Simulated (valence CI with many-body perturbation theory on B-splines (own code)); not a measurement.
## Ladder of approximations for Sg⁴⁰⁺

Computed by valence CI with perturbative core correlation (CI+MBPT): six valence electrons over a frozen Dirac-Fock core [Kr] 4d10 4f14, a basis of 9 s, 9 p, 8 d, 6 f, 3 g, 1 h functions for each j, with the one-electron correlation potential Σ1 (screened to all orders), the two-electron term Σ2, the three-electron term Σ3, Breit, model QED; selected single and double excitations, second order for the rest, scaled by the run's own slope (own B-spline code, finite nucleus).

The last digits are not significant, and no measured levels were compared; by estimate large intervals hold to a few tenths of a per cent, small ones and those within an open d or f shell to about a per cent. The list stops below the first excitations out of the core. The start configuration was taken from a lighter ion of the sequence.

Each rung adds one term. CI alone is the Dirac-Coulomb CI over the frozen core; QED comes last and gives the full result, which names the levels. Energies are above (5s^2 5p1/2^2 5p3/2^2) J=2 on the same rung, in cm⁻¹.

Levels are named by their leading jj configuration (3d3/2^4 stands for four electrons in 3d with j = 3/2), which in mixed levels can hold well under half, so a name can repeat and another be missing.

```
                         Level  CI alone     Σ1     Σ2    Σ3   Breit     QED     Full
    (5s^2 5p1/2^2 5p3/2^2) J=0     59044    +32  -1898  -282    +375       0    57271
(5s^2 5p1/2^2 5p3/2 5d3/2) J=2   1195640  +1706   +690  +247   -1683   -3085  1193510
(5s^2 5p1/2^2 5p3/2 5d3/2) J=0   1213020  +1715    -50  +242   -1341   -3088  1210500
(5s^2 5p1/2^2 5p3/2 5d3/2) J=1   1220580  +1738   -817  +232   -1606   -3108  1217020
(5s^2 5p1/2^2 5p3/2 5d3/2) J=3   1222070  +1736   +444  +102   -1954   -3076  1219320
      (5s^2 5p1/2 5p3/2^3) J=1   1446140  +7743  +7102  +380  -15206    +194  1446360
(5s^2 5p1/2^2 5p3/2 5d5/2) J=4   1456870  +3227  +1144  +301   -5312   -2539  1453690
      (5s^2 5p1/2 5p3/2^3) J=2   1473840  +7746  +6587  +177  -15570    +189  1472970
(5s^2 5p1/2^2 5p3/2 5d5/2) J=2   1487440  +3291  -1888  +393   -5371   -2605  1481260
(5s^2 5p1/2^2 5p3/2 5d5/2) J=3   1558660  +3320  -8348  +205   -5379   -2559  1545900
(5s^2 5p1/2^2 5p3/2 5d5/2) J=1   1580200  +3332  -6212   -99   -5205   -2555  1569460
      (5s 5p1/2^2 5p3/2^3) J=2   2265690  +7393  +4915  +545   -6896  -10425  2261220
      (5s 5p1/2^2 5p3/2^3) J=1   2350650  +7536   -984  +239   -7192  -10143  2340100
    (5s^2 5p1/2^2 5d3/2^2) J=2   2411980  +3426   +792  +402   -3520   -6212  2406870
    (5s^2 5p1/2^2 5d3/2^2) J=0   2469720  +3470  -1279  +108   -3131   -6187  2462700
```

The middle columns are the shifts that each term adds.

(1) How does the ionisation energy move along the ladder, and which term matters most?

Results:

(1) CI alone 1538.4, + Σ1 1540.7, + Σ2 1542.0, + Σ3 1541.6, + Breit 1540.3, + QED 1540.1 eV. The largest step is Σ1, 2.3 eV.

Time and hardware: the run behind this took 7.7 min on one thread of Intel Xeon at 2.3 GHz. The host was shared with other jobs, which can slow a run.
